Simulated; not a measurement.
Sr III, configuration [Ar] 3d8 4s2 4p6 4f2 (not the ground configuration). All-electron calculation, scalar-relativistic Kohn-Sham, PBE, spin-polarised, spherical densities, point nucleus; open shells are filled with parallel spins first (spin-orbit coupling, left out, can overturn this in heavy ions). Program: a radial shooting solver on a logarithmic mesh with Libxc functionals.

Normalised radial functions P(r) = r R(r), r in bohr:

```
   r/bohr * 4s down, o 4p up (the largest magnitude, 1.04, reaches the edge; | marks zero, & curves that meet)
 0.003212                             o *
 0.004318                             o  *
 0.005759                             o  *
 0.007743                             o   *
  0.01041                             |o   *
    0.014                             |o   *
  0.01882                             | o   *
   0.0253                             |  o *
  0.03401                             |   &
  0.04573                             |*    o
  0.06148                          *  |      o
    0.082                      *      |       o
   0.1102                    *        |       o
   0.1482                     *       |   o
   0.1993                          o  *
   0.2679                   o         |        *
   0.3602                o            |              *
   0.4843                     o       |        *
   0.6512                      *      |    o
   0.8755       *                     |                  o
    1.168  *                          |                        o
     1.57         *                   |                    o
    2.111                    *        |           o
    2.838                           * |   o
    3.815                             *o
    5.129                             &
    6.896                             &
    9.272                             &
    12.47                             &
```

4s down: eigenvalue -76.847 eV, 3 radial nodes at r = 0.0499, 0.202, 0.580 bohr, <r> = 1.24 bohr, 90 % of the charge inside 1.79 bohr. 4p up: eigenvalue -56.672 eV, 2 radial nodes at r = 0.180, 0.591 bohr, <r> = 1.36 bohr, 90 % of the charge inside 2.00 bohr.

Timing: the run behind this took 0.21 s of wall time on one thread (processor not recorded).
